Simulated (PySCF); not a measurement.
Molecule: SMILES CCCC(=O)O[SiH3], C4H10O2Si.

Bonds (- single, = double, # triple, : aromatic): C1-C2, C2-C3, C3-C4, C4=O5, C4-O6, O6-Si7. C1 carries H8, H9, H10; C2 carries H11, H12; C3 carries H13, H14; Si7 carries H15, H16, H17.

Frames of a GFN2-xTB Langevin trajectory at 300 K; GIAO PBE0/pcSseg-1 shieldings in PySCF 2.14.0 with density-fitted response routines, gas phase, non-relativistic; equivalent atoms averaged within each frame.

Chemical shifts δ = σref − σ; 13C (σ = 186.93 ppm) and 29Si (σ = 349.16 ppm) and 1H (σ = 31.72 ppm) vs TMS; 17O (σ = 336.08 ppm) vs H2O, all at this level. The references are static minima.

How do the shifts (ppm) fluctuate along the trajectory?

Answers


```csv
time (fs),C4,C3,C2,C1,O5,O6,Si7,H15/H16/H17,H13/H14,H11/H12
250,179.8,43.8,22.2,20.6,443.0,173.2,-39.5,5.15,2.09,1.84
425,177.1,42.9,24.7,16.4,465.0,169.4,-46.2,5.43,1.99,1.88
625,179.4,45.7,19.4,13.0,456.9,182.5,-35.8,5.74,3.09,1.78
800,183.9,38.9,14.4,13.9,482.9,169.6,-39.0,5.15,1.47,1.71
1000,178.5,43.1,24.2,18.0,435.8,198.3,-42.0,5.56,2.89,2.01
mean of frames,179.7,42.9,21.0,16.4,456.8,178.6,-40.5,5.41,2.30,1.84
standard deviation,2.5,2.5,4.2,3.1,18.6,12.2,3.9,0.26,0.67,0.12
```

5 frames give an uncertainty of the mean of about the standard deviation over 2.2 at best, since frames this close in time may not be independent; classical motion lacks zero-point vibration, and the reference would need the same averaging.

Timing: 5 timed runs behind this (PBE0/pcSseg-1 NMR shielding; inputs of 17 atoms) took 34 to 45 s of wall time each (median 35 s), on one thread of Arm Neoverse N1. The hosts were shared with other jobs.
